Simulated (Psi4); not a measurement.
Input for Psi4:
```
memory 2 GB

molecule {
0 2
  C     0.10210539    0.67520826    0.00485216
  C     1.34731481    1.04507097    0.01187153
  Cl   -0.73486159   -0.75123729   -0.00767688
  H     2.19266263    0.35806744    0.01041576
  H     1.60346329    2.09129104    0.01974902
}

set basis def2-svp
set reference uhf
set freeze_core true
set mp2_type conv
set scf_type pk
set puream true
set d_convergence 1e-8

energy('mp2')
print_variables()
```

Question: What is the computed total energy (MP2/def2-SVP in Psi4)?

Answer: -536.4646 Eh

Question: What MP2 correlation energy does MP2/def2-SVP give?

Answer: -0.3601 Eh

Question: Predict the nuclear repulsion energy from MP2/def2-SVP.

Answer: 81.4374 Eh

Question: What is the computed SCF-reference <S^2> (MP2/def2-SVP)?

Answer: 0.942

Question: Predict the number of basis functions from MP2/def2-SVP.

Answer: 56

These values belong to the state on which the SCF converged, which isn't shown to be the lowest.
